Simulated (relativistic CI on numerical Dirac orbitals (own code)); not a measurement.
# What each ingredient does to the levels of Np79+

Base calculation: Dirac-Coulomb-Breit CI, separate exchange-only KLI orbitals for each configuration, model QED, unscaled Slater integrals.

Configurations in the expansion (outside the closed core [Ne]): 3s2 3p2, 3s2 3p 3d, 3s 3p3, 3s2 3d2, 3p4, 3s 3p2 3d, 3p2 3d2, 3s 3p 3d2, 3p3 3d, 3s2 3d 4s, 3s2 3d 4p, 3s2 3p 4s, 3s 3p 3d 4s, 3p3 4s, 3s2 3p 4p, 3s 3p 3d 4p, 3p3 4p, 3s2 3p 4d, 3s2 3p 4f, 3p2 3d 4s, 3s 3p2 4s, 3p2 3d 4p, 3s 3p2 4p, 3s 3p2 4d, 3s 3p2 4f, 3s2 4s2, 3s2 3p 5s, 3s2 4s 4p, 3s2 3p 5p, 3s2 3p 5d, 3s2 3p 5f, 3s2 4p2, 3s2 3p 5g, 3s 3p 4s2, 3s 3p 4s 4p, 3s 3p2 5s. Levels of other configurations are missing.

Variants: (1) one mean potential for all configurations. Shifts of the energy above 3s2 3p2 3P_0, in eV, for the lowest level and the first level of each name with at least 55 % of one term (blank where a level changes its place among those of its configuration and J or its character, or is not in the variant):

```
          Level     Base   Δ(1)
   3s2 3p2 3P_0     0.00   0.00
   3s2 3p2 3P_1  1089.67  +0.01
   3s2 3p2 1D_2  1101.32  +0.01
3s2 3p 3d 3F°_2  1383.14  -0.40
   3s2 3p2 3P_2  2201.79  +0.02
   3s2 3p2 1S_0  2229.15  +0.02
   3s 3p3 3D°_3  2439.89  +0.20
   3s 3p3 3P°_0  2451.40  +0.10
3s2 3p 3d 3P°_0  2538.25  -0.27
 3s 3p2 3d 5D_0  2697.25  -0.13
3s2 3p 3d 3F°_4  2724.64  -0.40
3s2 3p 3d 3D°_3  2765.92  -0.39
3s2 3p 3d 1P°_1  2781.33  -0.39
 3s 3p2 3d 3G_5  2961.13  -0.16
```

At this charge energies of transitions that change n are usually good to better than 1 %, and those within a shell (Δn = 0) to a few per cent.

Ionisation energy from one configuration of each of the two ions, the ground ones as tabulated or assumed: base 11734.2 eV. The NIST ASD value (theoretical) is 11730 ± 140 eV.

LS names give the leading component of a level, which can be under half, so a name can repeat, a term be missing and a line seem to break the LS rules.

Of two timed runs behind this, the shorter took 1.7 s of wall time and the longer 2.2 s, on one thread (processor not recorded).
